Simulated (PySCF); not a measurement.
H5MgNSi (SMILES [NH2][Mg][SiH3]), singlet, at a GFN2-xTB geometry (such geometries of metal compounds can be far from the true shape).

The PySCF input:
```python
from pyscf import gto, scf, dft, tdscf

mol = gto.Mole()
mol.atom = '''
    Mg    0.34133009    0.78853702   -0.11588170
    N    -0.45843195    1.80050402   -1.48065086
    H    -0.54265540    2.79070880   -1.68235961
    H    -0.77972379    1.33554433   -2.32727059
    Si    0.04343324   -1.44217926    0.88973426
    H     0.10713859   -2.50277381   -0.14415556
    H    -1.28139552   -1.60825690    1.52944756
    H     1.00163325   -1.89068515    1.92319506
'''
mol.basis = '6-31g'
mol.verbose = 4
mol.build()

mf = dft.RKS(mol)
mf.xc = 'blyp'
mf.kernel()
td = mf.TDDFT()
td.nstates = 5
td.kernel()
td.analyze()
```

Task: What does this run give for the HOMO-LUMO gap, nuclear repulsion energy, lowest excitation energy found, HOMO energy, number of basis functions, excitation energies found?

Result: 
The HOMO-LUMO gap is 2.53 eV. The nuclear repulsion energy is 112.5218 Eh and the lowest excitation energy found is 2.66 eV. The HOMO energy comes out as -4.56 eV. The number of basis functions is 45. The excitation energies found is 2.66, 4.21, 4.48, 4.82, 5.49 eV.
